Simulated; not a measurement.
Reactions of `N=C(F)S[SiH2]F`.

Isolated molecules relaxed with PBE0-D4/def2-TZVP; ΔE leaves out vibrations. CCSD(T)/CBS is the MP2 limit (def2-TZVPP, def2-QZVPP) plus CCSD(T) − MP2 in def2-TZVPP, frozen cores. This one scheme is used for every species, atoms too. For atomizations the MP2-based limit and the directly extrapolated one differ by several kJ/mol either way, and by 10 to 25 for some Ge, Se and Sn compounds, so smaller differences from it don't rank the levels. DFT in def2-TZVPP. Open shells (•) are unrestricted, without spin–orbit coupling. Spin–orbit coupling would lower the free atoms: a little for C, F, S, Si. One conformer a species, not always the lowest.

| reaction | CCSD(T)/CBS(def2) (eV) |
| --- | --- |
| `N=C(F)S[SiH2]F` → `N=C(F)S` + `F[SiH]` | ? |
| `N=C(F)S[SiH2]F` + NH₃ → `N=C(F)S[SiH2]N` + H–F | 0.77 |
| `N=C(F)S[SiH2]F` + `C[SiH2]O` → `C[SiH2]O[SiH2]F` + `N=C(F)S` | ? |
| `N=C(F)S[SiH2]F` + `N[Si](O)(O)F` → `O[Si](O)(F)N[SiH2]F` + `N=C(F)S` | -0.20 |
| `N=C(F)S[SiH2]F` + `B[SiH2]O` → `B[SiH2]O[SiH2]F` + `N=C(F)S` | ? |
| `N=C(F)S[SiH2]F` + acetic acid → `CC(=O)O[SiH2]F` + `N=C(F)S` | -0.41 |
| `N=C(F)S[SiH2]F` → C• + 2 F• + 3 H• + N• + S• + Si• | 34.70 |
| `N=C(F)S[SiH2]F` + `[NH2][AlH2]` → `F[SiH2][NH][AlH2]` + `N=C(F)S` | -0.20 |
| `N=C(F)S[SiH2]F` + HCl → `F[SiH2]Cl` + `N=C(F)S` | -0.46 |

Task: Fill in the missing values. (Best estimate.)

Result: The calculation gave: `N=C(F)S[SiH2]F` → `N=C(F)S` + `F[SiH]`: +2.72 eV; `N=C(F)S[SiH2]F` + `C[SiH2]O` → `C[SiH2]O[SiH2]F` + `N=C(F)S`: -0.78 eV; `N=C(F)S[SiH2]F` + `B[SiH2]O` → `B[SiH2]O[SiH2]F` + `N=C(F)S`: -0.77 eV.

Largest T1 diagnostic: 0.015, for `F[SiH]`.

Wall-clock times of runs on species here (2 to 12 atoms): PBE0-D4/def2-TZVPP single point (18 runs), 0.15 to 12 s each on 2 to 4 threads, plus one NVIDIA H100 GPU for one of the runs; PBE0-D4/def2-TZVP vibrational analysis (16 runs), 1.2 s to 6.3 min each on 2 to 4 threads. They ran on various AMD EPYC, Arm Neoverse and Intel Xeon processors (where recorded). Some hosts and some GPUs were shared, so the times are rough. The program was a development build.
